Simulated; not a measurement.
Species: Ga V. Configuration: [Ne] 3s2 3p4 3d9 4s2 (not the ground configuration).

Method: scalar-relativistic Kohn-Sham, PBEsol, spin-polarised, spherical densities, point nucleus; open shells are filled with parallel spins first; computed with a radial shooting solver on a logarithmic mesh with Libxc functionals.

Energy parts (eV):
total: -52512.430
kinetic: 53408.329
electron-nucleus: -124483.648
Hartree: 20494.330
exchange-correlation: -1931.440

Orbitals (lengths in bohr, moments of r in powers of bohr; <r^-3> diverges for s and p1/2):
orbital  occ.  eigenvalue (eV)  <r^-3>
1s up       1        -10316.75       -
1s down     1        -10315.33       -
2s up       1        -1350.683       -
2s down     1        -1348.761       -
2p up       3        -1188.609   892.5
2p down     3        -1186.414   892.6
3s up       1        -230.7424       -
3s down     1        -225.6955       -
3p up       3        -180.9097   127.6
3p down     1        -175.9715   126.0
3d up       5         -98.8254   14.48
3d down     4         -94.3985   14.26
4s up       1         -58.0415       -
4s down     1         -57.3610       -

The highest occupied level is 4s down at -57.361 eV. Summed over all electrons, <r^2> = 15.06 bohr^2, which gives a Langevin (diamagnetic) susceptibility term of -11.9 x 10^-6 cm^3/mol. The density falls to 0.001 e/bohr^3 at r = 3.06 bohr.

The calculation behind this took 0.21 s (wall time) on one thread (processor not recorded).
